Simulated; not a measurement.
Basis-set extrapolation for C3H5NSi (PBE0-D4/def2-TZVP geometry, frozen core, the Gaussian-basis code of the program). Multiplicity 1, RHF reference.

|  | def2-TZVPP | def2-QZVPP |
| --- | --- | --- |
| HF | -459.799309 | -459.815875 |
| MP2 correlation | -0.796255 | -0.848304 |
| CCSD(T) correlation | -0.864537 | not run |

Energies in hartree. Use E(X) = E(∞) + A·exp(−7.88·√X) for Hartree–Fock and E(X) = E(∞) + B·X^(−2.97) for correlation, with X = 3 and 4, and add CCSD(T) minus MP2 of the smaller set to the MP2 limit.

Q: What is the CCSD(T) energy at the basis-set limit?

A: HF limit: -459.815875 + (-0.016566) × 0.13774 = -459.81816. MP2 limit: -0.848304 + (-0.052049) × 0.74074 = -0.88686. Higher-order term: -0.864537 − (-0.796255) = -0.06828. Total: -460.77330 hartree, 68.7 kcal/mol below CCSD(T)/def2-TZVPP.

Wall-clock times of runs on this molecule (10 atoms): PBE0-D4/def2-TZVPP single point, 3.4 s; CCSD(T)/def2-TZVPP single point, 5.3 min. They ran on 2 threads of AMD EPYC 7B13. The hosts were shared, so the times are rough. The program was a development build.
